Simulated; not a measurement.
Reaction (ligand exchange at the Si–C bond): `O/C([SiH3])=C\Cl` + `O[AsH2]` → `O[AsH][SiH3]` + `O/C=C\Cl`

Calculated with an electronic-structure code (gas phase, PBE0-D4/def2-TZVP geometries, no zero-point term in ΔE). CCSD(T)/CBS is the MP2 limit (def2-TZVPP, def2-QZVPP) plus CCSD(T) − MP2 in def2-TZVPP, frozen cores. Double bonds are as drawn, so ΔE can hold a change between cis and trans. Functionals use def2-TZVPP. B3LYP here is the variant with VWN-RPA as its local correlation; programs differ in this. For As outer-core shells are correlated without core-valence functions, which leaves a few kJ/mol of doubt a bond. Scalar relativity is left out up to krypton. One conformer a species, not always the lowest.

Question: Is it downhill or uphill in electronic energy at CCSD(T)/CBS, and by how much? (An estimate is asked.)

Answer: Computed: Downhill: ΔE = -23.1 kJ/mol.

Question: What do these levels give: PBE-D4, r2SCAN-D4, PBE0-D4, ωB97M-V, PBE, r2SCAN, PBE0, B3LYP, HF/def2-TZVPP, SCS-MP2/def2-TZVPP, CCSD(T)/def2-TZVPP, SCS-MP2/def2-QZVPP? (Estimate.)

Answer: The calculation gave: PBE-D4 -29.6, r2SCAN-D4 -25.7, PBE0-D4 -29.3, ωB97M-V -22.5, PBE -30.7, r2SCAN -26.2, PBE0 -30.2, B3LYP -26.0, HF/def2-TZVPP -23.2, SCS-MP2/def2-TZVPP -18.4, CCSD(T)/def2-TZVPP -21.1, SCS-MP2/def2-QZVPP -18.9 kJ/mol.

Largest T1 diagnostic among the species: 0.013.

Wall times of runs on species here (5 to 10 atoms): PBE-D4/def2-TZVPP single point (4 runs), 1.1 to 2.8 s each on 2 to 4 threads; PBE0-D4/def2-TZVP vibrational analysis (3 runs), 28 s to 1.9 min each on 2 threads. They ran on AMD EPYC 9R45 or Arm Neoverse V1. The hosts were shared with other jobs. The program was a development build.
